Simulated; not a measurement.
Results at the PBE0-D4/def2-TZVP geometry: HOMO energy (B3LYP/def2-TZVPP) -7.54 eV; LUMO energy (PBE0/def2-TZVPP) -0.39 eV; HOMO energy (PBE0/def2-TZVPP) -7.77 eV.

Each molecule was computed in one conformer, which needn't be the lowest.

(1) Which molecule gave them?
A. `N=CNBCl`
B. `BC(Cl)CC`
C. `COC1(F)C=C1`
D. `[SiH3][SiH]1CSS1`

Results:

(1) C. The others give `[SiH3][SiH]1CSS1`: -5.87, -1.52, -6.09; `BC(Cl)CC`: -8.44, -0.37, -8.65; `N=CNBCl`: -7.40, -0.97, -7.65.

B3LYP here is the variant with VWN-RPA as its local correlation; programs differ in this.

Wall time of a run on species here: PBE0-D4/def2-TZVP vibrational analysis, 3 min. It ran on 2 threads of Arm Neoverse V1. Shared host; development build.
